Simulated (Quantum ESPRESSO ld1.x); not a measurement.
Results of a calculation; reference values are marked as such.
Species: Am16+. Configuration: [Xe] 4f14 5d10 6s1. Level of theory: Dirac Kohn-Sham, LDA (Slater exchange, Perdew-Zunger correlation), spin-unpolarised, spherical densities, point nucleus (ld1.x of Quantum ESPRESSO 7.5).

Normalised radial functions P(r) = r R(r) (large component), r in bohr:

| r | 5p1/2 | 6s1/2 | 6p3/2 |
|---|---|---|---|
| 0.001103 | 0.0357 | 0.1004 | 0.0024 |
| 0.001483 | 0.0465 | 0.1185 | 0.0042 |
| 0.001993 | 0.0612 | 0.1373 | 0.0071 |
| 0.00268 | 0.0814 | 0.1551 | 0.0120 |
| 0.003603 | 0.1091 | 0.1689 | 0.0199 |
| 0.004845 | 0.1467 | 0.1738 | 0.0326 |
| 0.006514 | 0.1969 | 0.1633 | 0.0523 |
| 0.008687 | 0.2586 | 0.1305 | 0.0805 |
| 0.01168 | 0.3326 | 0.0669 | 0.1203 |
| 0.0157 | 0.4058 | -0.0284 | 0.1694 |
| 0.02111 | 0.4513 | -0.1419 | 0.2189 |
| 0.02839 | 0.4235 | -0.2364 | 0.2473 |
| 0.03816 | 0.2678 | -0.2500 | 0.2192 |
| 0.05131 | -0.0395 | -0.1247 | 0.0994 |
| 0.06898 | -0.4175 | 0.1254 | -0.1074 |
| 0.09275 | -0.6272 | 0.3426 | -0.3030 |
| 0.1237 | -0.3936 | 0.2842 | -0.3058 |
| 0.1663 | 0.2956 | -0.1200 | -0.0064 |
| 0.2236 | 0.8678 | -0.4875 | 0.3909 |
| 0.3006 | 0.5681 | -0.2604 | 0.3997 |
| 0.4042 | -0.5474 | 0.4435 | -0.1537 |
| 0.5434 | -1.4383 | 0.6772 | -0.6620 |
| 0.7306 | -1.3359 | -0.0878 | -0.3398 |
| 0.9823 | -0.6564 | -1.0182 | 0.6093 |
| 1.321 | -0.1675 | -1.0645 | 1.0960 |
| 1.761 | -0.0206 | -0.4931 | 0.7253 |
| 2.368 | -0.0009 | -0.0952 | 0.2049 |
| 3.184 | 0.0000 | -0.0064 | 0.0216 |
| 4.281 | 0.0000 | -0.0001 | 0.0006 |
| 5.755 | 0.0000 | 0.0000 | 0.0000 |

5p1/2: eigenvalue -574.37 eV, 3 radial nodes at r = 0.0497, 0.148, 0.354 bohr, <r> = 0.638 bohr, 90 % of the charge inside 0.904 bohr. 6s1/2: eigenvalue -299.94 eV, 5 radial nodes at r = 0.0145, 0.0601, 0.155, 0.338, 0.713 bohr, <r> = 1.16 bohr, 90 % of the charge inside 1.61 bohr. 6p3/2 (empty): eigenvalue -250.19 eV, 4 radial nodes at r = 0.0598, 0.167, 0.378, 0.818 bohr, <r> = 1.33 bohr, 90 % of the charge inside 1.83 bohr.

Run time: the calculation behind this took 0.78 s of wall time on one thread (processor not recorded).
